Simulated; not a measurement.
A structure relaxed at PBE0-D4/def2-SVP, charge 0, singlet:

```xyz
4

Cu    0.592    0.019   -0.092
C    -1.215   -0.051    0.188
O    -2.330   -0.093    0.360
I     2.952    0.125   -0.456
```

**Question.** Give its formula, name or SMILES and point group.

**Answer.** Cu(CO)I (CuCIO). Point group C∞v (tolerance 0.1 Å).

**Question.** Summarise the bond lengths by kind (pairs closer than 1.2 times the sum of covalent radii, bridged metal pairs left out).

**Answer.** 1 × C–Cu 1.83 Å; 1 × C–O 1.13 Å; 1 × Cu–I 2.39 Å. The metal has 2 neighbours: C 1.83 Å, I 2.39 Å.

In the def2 sets I takes a core potential; there is no spin–orbit coupling.

Run time: the PBE0-D4/def2-SVP relaxation behind this (4 atoms in its input) needed 9 s on 4 threads of AMD EPYC 7B13. The host was shared, and the program was a development build.
